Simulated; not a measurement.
Species: the palladium ion Pd+. Configuration: [Kr] 4d9 (the NIST ground configuration). All-electron calculation, scalar-relativistic Kohn-Sham, RPBE, spin-unpolarised, spherical densities, finite nucleus; Fermi nuclear charge, rms radius 4.5318 fm. Program: a radial shooting solver on a logarithmic mesh with Libxc functionals.

Normalised radial functions P(r) = r R(r), r in bohr:

r	2p	4p	4d
0.001713	0.0100	0.0018	0.0000
0.002304	0.0170	0.0031	0.0000
0.003097	0.0288	0.0052	0.0000
0.004164	0.0488	0.0088	0.0001
0.005599	0.0823	0.0149	0.0002
0.007527	0.1381	0.0249	0.0003
0.01012	0.2291	0.0413	0.0008
0.01361	0.3738	0.0672	0.0018
0.01844	0.6027	0.1079	0.0041
0.02479	0.9277	0.1646	0.0090
0.03333	1.3645	0.2382	0.0190
0.04481	1.8879	0.3194	0.0388
0.06025	2.4088	0.3819	0.0753
0.08101	2.7608	0.3782	0.1366
0.1089	2.7475	0.2505	0.2267
0.1464	2.2728	-0.0261	0.3347
0.1969	1.4783	-0.3766	0.4208
0.2668	0.6869	-0.5979	0.4133
0.3587	0.2157	-0.4395	0.2411
0.4823	0.0399	0.1202	-0.1001
0.6484	0.0037	0.7808	-0.5075
0.8718	0.0001	1.1145	-0.8077
1.172	0.0000	0.9575	-0.8721
1.576	0.0000	0.5530	-0.7271
2.119	0.0000	0.2163	-0.4924
2.848	0.0000	0.0541	-0.2718
3.86	0.0000	0.0074	-0.1167
5.19	0.0000	0.0005	-0.0363
6.978	0.0000	0.0000	-0.0069
9.382	0.0000	0.0000	-0.0007
12.61	0.0000	0.0000	0.0000

2p: eigenvalue -3174.3 eV, 0 radial nodes, <r> = 0.121 bohr, 90 % of the charge inside 0.196 bohr. 4p: eigenvalue -62.386 eV, 2 radial nodes at r = 0.143, 0.457 bohr, <r> = 1.04 bohr, 90 % of the charge inside 1.54 bohr. 4d: eigenvalue -14.524 eV, 1 radial node at r = 0.447 bohr, <r> = 1.46 bohr, 90 % of the charge inside 2.36 bohr.

Run time: the calculation behind this took 0.14 s on one thread of Arm Neoverse N1. The host was shared with other jobs, which can slow a run.
